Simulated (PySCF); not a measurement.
## Spinor energies of Ra⁶³⁺ (radium, charge +63)

Start: [Ar] 3d7; 3d3/2 filled at m_j = -3/2, -1/2, +1/2, +3/2; 3d5/2 filled at m_j = +1/2, +3/2, +5/2. Calculated with PySCF 2.14 in an uncontracted even-tempered set (15 s from 21 bohr⁻², ratio 2.8; 13 p from 27 bohr⁻², ratio 2.8; 8 d from 27 bohr⁻², ratio 2.8; 3 f from 92 bohr⁻², ratio 3): generalised Hartree-Fock with the X2C-1e Hamiltonian and a Gaussian nucleus; one run each with spin-orbit coupling (SO) switched off, then screened by Boettger's factors.

| spinor shell | electrons | ε, spin-free (eV) | ε, screened SO (eV) | weight of nominal j (screened SO) | rms radius, screened SO (bohr) |
| --- | --- | --- | --- | --- | --- |
| 1s1/2 | 2 | -108877.9 | -108814.9 | 1.000 | 0.0163 |
| 2s1/2 | 2 | -23597.2 | -23575.0 | 1.000 | 0.0658 |
| 2p1/2 | 2 | -20594.2 | -22867.6 | 1.000 | 0.0553 |
| 2p3/2 | 4 | -20594.2 | -19750.2 | 1.000 | 0.0642 |
| 3s1/2 | 2 | -8735.6 | -8728.8 | 1.000 | 0.164 |
| 3p1/2 | 2 | -7862.3 | -8436.4 | 1.000 | 0.155 |
| 3p3/2 | 4 | -7862.3 | -7643.1 | 1.000 | 0.172 |
| 3d3/2 | 4 | -7133.7 | -7224.2 | 0.998 | 0.147 |
| 3d5/2 | 3 | -7133.7 | -7064.7 | 0.998 | 0.151 |

| quantity | spin-free | screened SO |
| --- | --- | --- |
| E (hartree) | -21143.72737 | -21209.57196 |
| M_J | 9/2 | 9/2 |
| ⟨J²⟩ | 24.750 | 24.750 |
| ⟨L²⟩ | 12.000 | 16.525 |
| ⟨S²⟩ | 3.750 | 2.490 |

Each row is a mean over spinors that exchange with the open shell spreads, by up to 49.845 eV (3p3/2).

Breit and QED terms are absent; they matter most for the inner s and p1/2 levels.

Densities and radii are taken from the X2C orbitals without a picture-change correction, which distorts them close to the nucleus.

Without spin-orbit coupling the j labels of p, d and f shells carry no meaning; the spin-free column gives the mean over the occupied spinors of each nl shell.

Time and hardware: of two timed runs behind this, the shorter needed 5.5 s of wall time and the longer 13 s, on one thread of Arm Neoverse V1. The hosts were shared with other jobs. Work shared with other runs, such as the integrals, isn't counted.
